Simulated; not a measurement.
Reactions of C2H7BSi, SMILES `BC=C[SiH3]`.

Gas-phase electronic energies from the program, PBE0-D4/def2-TZVP geometries. CCSD(T)/CBS is the MP2 limit (def2-TZVPP, def2-QZVPP) plus CCSD(T) − MP2 in def2-TZVPP, frozen cores. This one scheme is used for every species. Double bonds are as drawn, so ΔE can hold a change between cis and trans. For Br, Se outer-core shells are correlated without core-valence functions, which leaves a few kJ/mol of doubt a bond. Scalar relativity is left out up to krypton. One conformer a species, not always the lowest.

**Question.** Order these by ΔE at CCSD(T)/CBS, lowest first. (Best estimate.)
A. `B/C=C/[SiH3]` + `C1[SiH2][Se]1` → `BC1[SiH2][Se]1` + `C=C[SiH3]`
B. `B/C=C/[SiH3]` + `N[SiH](F)F` → `BN[SiH](F)F` + `C=C[SiH3]`
C. `B/C=C/[SiH3]` + HBr → `[SiH3]/C=C/Br` + BH₃
D. `B/C=C/[SiH3]` + `[NH2][AlH][OH]` → `B[O][AlH][NH2]` + `C=C[SiH3]`

**Answer.** D (-28.9 kcal/mol), B (-26.9 kcal/mol), A (-5.0 kcal/mol), C (+17.0 kcal/mol).

Largest T1 diagnostic: 0.013, for `B[O][AlH][NH2]`.

Wall times of runs on species here: PBE0-D4/def2-TZVP vibrational analysis (9 runs), 3.5 s to 3.2 min each. They ran on 2 threads of various AMD EPYC, Arm Neoverse and Intel Xeon processors (where recorded). Some shared hosts; development build.
